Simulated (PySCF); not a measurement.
C3H2F2O. Atoms are numbered in the order given.

```xyz
8

F      0.9912     1.7423     0.0000
C      0.1575     0.7155     0.0000
C      0.2150    -0.6213     0.0000
F      1.0814    -1.5938     0.0000
O     -1.1311    -0.8875     0.0000
C     -1.3452     0.5744     0.0000
H     -1.8841     0.8760     0.9101
H     -1.8841     0.8760    -0.9101
```
Charge 0, spin multiplicity 1.

The structure is a stationary point at B3LYP-D3(BJ)/def2-SVP.

Level of theory: B3LYP-D3(BJ)/def2-SVP (PySCF).

No scaling factor is applied to the harmonic values.

**Question.** List the normal modes with their intensities. (The exact figures need the calculation; the answer reports its results.)

**Answer.** 
```
mode  ν (cm⁻¹)  IR (km/mol)  Raman (Å⁴/amu)  depolarisation  moving atoms (share of kinetic energy)
----  --------  -----------  --------------  --------------  --------------------------------------
1          254          5.9             0.3            0.75                  C 59 %, H 23 %, F 17 %
2          283          2.7             1.3            0.73                          F 82 %, C 13 %
3          306          2.5             1.0            0.75          C 34 %, O 33 %, F 21 %, H 13 %
4          490          7.3             1.6            0.74          F 38 %, C 35 %, O 18 %, H 10 %
5          593         10.7             6.6            0.75                          C 82 %, O 10 %
6          719          5.9             3.0            0.75                  C 36 %, F 34 %, O 28 %
7          776          9.0             8.2            0.11                  F 58 %, O 20 %, C 19 %
8          904         49.7             7.5            0.25                          C 55 %, O 37 %
9         1004          0.8             5.1            0.75                          H 68 %, C 31 %
10        1095          1.2             7.0            0.75                                  H 88 %
11        1107         83.7             3.8            0.68                  C 49 %, H 29 %, O 19 %
12        1208         32.2             0.8            0.62                          C 59 %, H 35 %
13        1320        179.0             4.6            0.43                  C 51 %, H 22 %, O 20 %
14        1421        243.4             1.4            0.42                          C 75 %, F 16 %
15        1476         11.2            16.4            0.57                          H 84 %, C 15 %
16        1891         76.6            11.9            0.08                                  C 94 %
17        3078         17.8           155.0            0.12                                  H 95 %
18        3152          8.8            93.2            0.75                          H 90 %, C 10 %
```
